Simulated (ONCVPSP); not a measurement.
# Logarithmic derivatives: Cl (Z = 17), ONCV

ONCVPSP 4.0.1 input, shortened (lines: element, Z, core and valence counts, functional; n l f; lmax; l rc ep ncon nbas qcut; lloc lpopt rc5 dvloc0; l nproj debl; icmod fcfact rcfact), LDA (Perdew-Zunger), non-relativistic:

```
  Cl 17.00    3    2        3      upf
    1    0    2.00
    2    0    2.00
    2    1    6.00
    3    0    2.00
    3    1    3.00
    1
    0    1.05    0.00    4    7    6.30
    1    1.30    0.00    4    8    7.50
    4    5    1.00    2.00
    0    1    1.70
    1    2    3.70
    1    0.42    0.00
```

The phase is arctan(r·R′/R) of the radial function R(r), unwrapped; energies in Ha, scanned from -3 to 5 Ha. A pole is an energy at which the radial function vanishes at the test radius. The pseudo phase is shifted by a multiple of π to meet the all-electron one at the reference energy, and phase errors are pseudo minus all-electron; the curves can meet again beyond the range given. Levels narrower than the energy grid can be missing from the lists of poles.

```
channel  radius (bohr)  reference energy (Ha)  poles, all-electron  poles, pseudo  unbroken range about the reference energy with phases within 0.05 rad  phase error 1 Ha above the reference energy (rad)
      s           1.07                  -1.64                 none           1.49                                                             below -0.3                                             -0.030
      p           1.32                  -1.17                 2.65           2.65                                                        the whole range                                             -0.000
```

Note: no bound ghost flagged; GHOST(+) flagged for s at 52.1 eV.

Phases in the p channel:

```tsv
E (Ha)	all-electron	pseudo
-2.98	0.712	0.707
-2.76	0.602	0.598
-2.54	0.466	0.463
-2.32	0.299	0.296
-2.10	0.102	0.100
-1.88	-0.116	-0.117
-1.66	-0.337	-0.338
-1.44	-0.542	-0.542
-1.22	-0.718	-0.718
-1.00	-0.864	-0.864
-0.78	-0.981	-0.981
-0.56	-1.076	-1.076
-0.34	-1.153	-1.153
-0.12	-1.216	-1.216
0.10	-1.269	-1.270
0.32	-1.314	-1.315
0.54	-1.353	-1.353
0.76	-1.386	-1.387
0.98	-1.416	-1.416
1.20	-1.442	-1.443
1.42	-1.466	-1.466
1.64	-1.488	-1.488
1.86	-1.508	-1.508
2.08	-1.527	-1.527
2.30	-1.544	-1.544
2.52	-1.561	-1.561
2.74	-1.577	-1.577
2.96	-1.593	-1.593
3.18	-1.608	-1.608
3.40	-1.623	-1.624
3.62	-1.639	-1.639
3.84	-1.654	-1.655
4.06	-1.670	-1.671
4.28	-1.687	-1.688
4.50	-1.704	-1.707
4.72	-1.722	-1.726
4.94	-1.742	-1.748
```

Run time: the ONCVPSP run behind this took 1.7 s (wall time) on one thread (processor not recorded).
